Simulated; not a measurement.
Values are calculated unless marked as measured or tabulated.
Dispersion coefficients C6 (hartree bohr^6) between ground-configuration atoms and ions, from the Casimir-Polder integral (3/pi) of alpha_A(iw) alpha_B(iw). Code: a radial shooting solver on a logarithmic mesh with Libxc functionals. Model: scalar-relativistic Kohn-Sham, exchange-only LDA, spin-polarised, spherical densities, finite nucleus; open shells are filled with parallel spins first (spin-orbit coupling, left out, can overturn this in heavy ions); Fermi nuclear charge, rms radius of each element as measured or else 0.836 A^(1/3) + 0.57 fm. Response by self-consistent Sternheimer equations with the Hartree and adiabatic exchange-only LDA kernel, the relativistic mass of each level held fixed and spin-orbit coupling left out. For heavy and open-shell atoms this level of theory can miss by tens of per cent.

\begin{tabular}{lrrrrrrrrr}
C6 & As+ & Xe & Sn+ & No & Tm+ & Pr & Sc3+ & Pd & Cu3+ \\ \hline
As+ & 106.1 &  &  &  &  &  &  &  &  \\
Xe & 187.6 & 331.8 &  &  &  &  &  &  &  \\
Sn+ & 150.3 & 265.8 & 214.8 &  &  &  &  &  &  \\
No & 365.1 & 645.3 & 537.8 & 1527 &  &  &  &  &  \\
Tm+ & 208.3 & 368.2 & 305.6 & 854.0 & 478.8 &  &  &  &  \\
Pr & 520.4 & 920.1 & 779.2 & 2372 & 1316 & 3827 &  &  &  \\
Sc3+ & 21.58 & 38.36 & 29.96 & 63.57 & 37.59 & 83.52 & 5.837 &  &  \\
Pd & 162.6 & 287.6 & 233.5 & 599.3 & 339.9 & 883.8 & 32.39 & 255.8 &  \\
Cu3+ & 17.33 & 30.78 & 24.13 & 51.05 & 30.28 & 66.67 & 4.835 & 26.07 & 4.089 \\
\end{tabular}

Static polarisabilities (bohr^3): As+ ([Ar] 3d10 4s2 4p2) 17.28, Xe ([Xe]) 30.69, Sn+ ([Kr] 4d10 5s2 5p1) 27.70, No ([Rn] 5f14 7s2) 112.6, Tm+ ([Xe] 4f13 6s1) 61.00, Pr ([Xe] 4f3 6s2) 218.9, Sc3+ ([Ar]) 2.189, Pd ([Kr] 4d10) 35.02, Cu3+ ([Ar] 3d8) 1.744. The combination rule 2 Ca Cb / ((alpha_b/alpha_a) Ca + (alpha_a/alpha_b) Cb) gives 16.94 for Cu3+-As+, against 17.33 from the integral.

Run times: 9 timed runs behind this took 0.36 to 3.1 s of wall time each (median 1.1 s), on one thread (processor not recorded).
